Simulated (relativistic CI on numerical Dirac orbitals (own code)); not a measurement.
## Energy levels of Pa²⁺

Computed by Dirac-Coulomb-Breit CI, separate exchange-only KLI orbitals for each configuration, model QED, valence Slater integrals scaled by 0.75 (own radial code, finite nucleus).

Configuration list (outside the closed core [Rn]): 5f3.

The lowest level is 5f3 4I°_9/2, with 88 % of that term; Hund's rules for 5f3 give 4I° with J = 9/2, in agreement.

| No. | Configuration | Term | J | E (cm⁻¹) | % | Landé g | Lifetime (s) |
| --- | --- | --- | --- | --- | --- | --- | --- |
| 1 | 5f3 | 4I° | 9/2 | 0.0 | 88 | 0.749 |  |
| 2 | 5f3 | 4I° | 11/2 | 2802.6 | 96 | 0.969 | 1.16e+00 |
| 3 | 5f3 | 4I° | 13/2 | 5461.2 | 96 | 1.102 | 1.17e+00 |
| 4 | 5f3 | 4F° | 3/2 | 7299.8 | 75 | 0.544 |  |
| 5 | 5f3 | 4I° | 15/2 | 7949.8 | 90 | 1.186 | 2.15e+00 |
| 6 | 5f3 | 2H° | 9/2 | 8019.4 | 48 | 1.000 | 5.76e-01 |
| 7 | 5f3 | 4F° | 5/2 | 9103.3 | 89 | 1.034 | 5.12e+00 |
| 8 | 5f3 | 4S° | 3/2 | 9863.7 | 73 | 1.743 | 6.95e+00 |
| 9 | 5f3 | 4F° | 7/2 | 9970.0 | 58 | 1.096 | 6.10e+00 |
| 10 | 5f3 | 4G° | 5/2 | 11143.7 | 93 | 0.597 | 8.58e+00 |
| 11 | 5f3 | 4F° | 9/2 | 11986.2 | 64 | 1.196 | 6.98e-01 |
| 12 | 5f3 | 4G° | 7/2 | 12079.3 | 51 | 1.038 | 1.47e+00 |
| 13 | 5f3 | 2H° | 11/2 | 12359.8 | 83 | 1.106 | 5.50e-01 |
| 14 | 5f3 | 2K° | 13/2 | 12710.3 | 93 | 0.943 | 4.87e-01 |
| 15 | 5f3 | 4G° | 7/2 | 14052.8 | 43 | 0.979 | 7.89e-01 |
| 16 | 5f3 | 2D° | 3/2 | 14454.4 | 36 | 1.145 | 4.05e-01 |
| 17 | 5f3 | 4G° | 9/2 | 14798.2 | 86 | 1.151 | 7.44e-01 |
| 18 | 5f3 | 2K° | 15/2 | 15034.3 | 66 | 1.047 | 4.21e-01 |
| 19 | 5f3 | 2P° | 1/2 | 15403.1 | 80 | 0.533 | 9.31e-01 |
| 20 | 5f3 | 2D° | 5/2 | 16525.1 | 86 | 1.188 | 7.57e-01 |
| 21 | 5f3 | 4G° | 11/2 | 16812.4 | 64 | 1.197 | 1.60e+00 |
| 22 | 5f3 | 2G° | 9/2 | 17260.7 | 57 | 1.139 | 3.59e-01 |
| 23 | 5f3 | 4D° | 3/2 | 18238.3 | 60 | 1.066 |  |
| 24 | 5f3 | 4D° | 5/2 | 18377.9 | 56 | 1.266 |  |
| 25 | 5f3 | 2I° | 11/2 | 18594.5 | 72 | 1.002 |  |
| 26 | 5f3 | 4D° | 1/2 | 19859.2 | 80 | 0.129 |  |
| 27 | 5f3 | 2D° | 3/2 | 19995.0 | 46 | 1.075 |  |
| 28 | 5f3 | 2L° | 15/2 | 20148.7 | 75 | 0.974 |  |
| 29 | 5f3 | 2I° | 13/2 | 20525.2 | 97 | 1.072 |  |
| 30 | 5f3 | 2L° | 17/2 | 21355.8 | 100 | 1.058 |  |
| 31 | 5f3 | 4D° | 7/2 | 21585.7 | 95 | 1.413 |  |
| 32 | 5f3 | 2H° | 9/2 | 21735.9 | 90 | 0.930 |  |
| 33 | 5f3 | 2D° | 3/2 | 23431.1 | 63 | 0.959 |  |
| 34 | 5f3 | 2F° | 5/2 | 23627.2 | 48 | 1.070 |  |
| 35 | 5f3 | 2H° | 11/2 | 24196.7 | 73 | 1.068 |  |
| 36 | 5f3 | 2D° | 5/2 | 27111.9 | 52 | 1.072 |  |
| 37 | 5f3 | 2F° | 7/2 | 27564.4 | 91 | 1.147 |  |
| 38 | 5f3 | 2G° | 9/2 | 30803.9 | 96 | 1.105 |  |
| 39 | 5f3 | 2G° | 7/2 | 31608.2 | 94 | 0.903 |  |
| 40 | 5f3 | 2F° | 7/2 | 42401.7 | 96 | 1.136 |  |
| 41 | 5f3 | 2F° | 5/2 | 43486.7 | 100 | 0.858 |  |

Energies count from the lowest computed level; ° marks odd parity; lifetimes are radiative, by E1, M1, E2, M2 decay to levels of this space only; some are left blank where a channel outside the calculation adds to the decay or the decay crosses a small, uncertain gap.

The mean weight of the leading LS term, summed over parents, in these 41 levels is 76 %, and that of the leading jj configuration (from the same eigenvectors) 68 %.

One configuration and one scale for all Slater integrals: terms of lower spin can come out thousands of cm⁻¹ low, and their order can be wrong.

Landé's interval rule says that E(J) − E(J−1) = AJ with one A. For the ground term the intervals give A = 509.6, 409.0, 331.8 cm⁻¹ for J = 11/2, 13/2, 15/2; the multiplet is regular.

LS names give the leading component of a level, which can be under half, so a name can repeat, a term be missing and a line seem to break the LS rules.

The run behind this needed 0.29 s on one thread (processor not recorded).
